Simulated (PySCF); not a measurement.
Values are calculated unless marked as measured or tabulated.
GeH3N2F2

The system: GeH3N2F2, a small molecule (built as: Ge site whose three back bonds go to F, F, NH2; end group NH); neutral, doublet. The structure, one conformer, was relaxed in the gas phase by PBE0-D3(BJ)/def2-SVP. No frequency run checks that it is a minimum.

SMILES: [NH][Ge]([NH2])([F])[F]

Coordinates in Å:
```
Ge1     0.146    0.370    0.054
F2     -0.042    1.285    1.507
F3      0.130    1.595   -1.172
N4     -1.190   -0.808   -0.038
N5      1.760   -0.502   -0.085
H6     -1.096   -1.542   -0.732
H7     -2.141   -0.458    0.012
H8      2.479    0.031    0.427
```

EPR values by unrestricted B3LYP, IGLO-III on F N, def2-TZVP-core on Ge, pcH-1 on H (-core: s and p functions uncontracted, three tight s functions added).

Q: Predict g and the largest hyperfine couplings. Where does the spin sit?

A: g = 1.9993, 2.0027, 2.0090. The spin sits on N5 (103 %, bonded to 1 Ge + 1 H) by Mulliken populations.
```csv
atom,isotope,isotropic (MHz),"dipolar, principal values (MHz)"
N5,14N,27.2,"-43.0, -41.6, 84.6"
H8,1H,-59.0,"-52.0, -8.9, 61.0"
F3,19F,15.7,"-32.2, -30.8, 62.9"
Ge1,73Ge,24.2,"-1.5, 0.1, 1.4"
F2,19F,-10.1,"-10.3, -4.1, 14.4"
N4,14N,3.5,"-1.1, -0.7, 1.8"
```

Q: How do the isotropic couplings move with BHandHLYP?

A: N5 27.2 to 36.7 MHz, H8 -59.0 to -67.4 MHz, F3 15.7 to 24.5 MHz, Ge1 24.2 to 26.3 MHz.

Hyperfine couplings lack scalar relativity, which matters from Cu on.

The 2 runs behind this took 2.1 min in all, one thread each of AMD EPYC 7R43 64-Core on a shared host, launched as `OMP_NUM_THREADS=1 python cluster_run.py task.json out`.
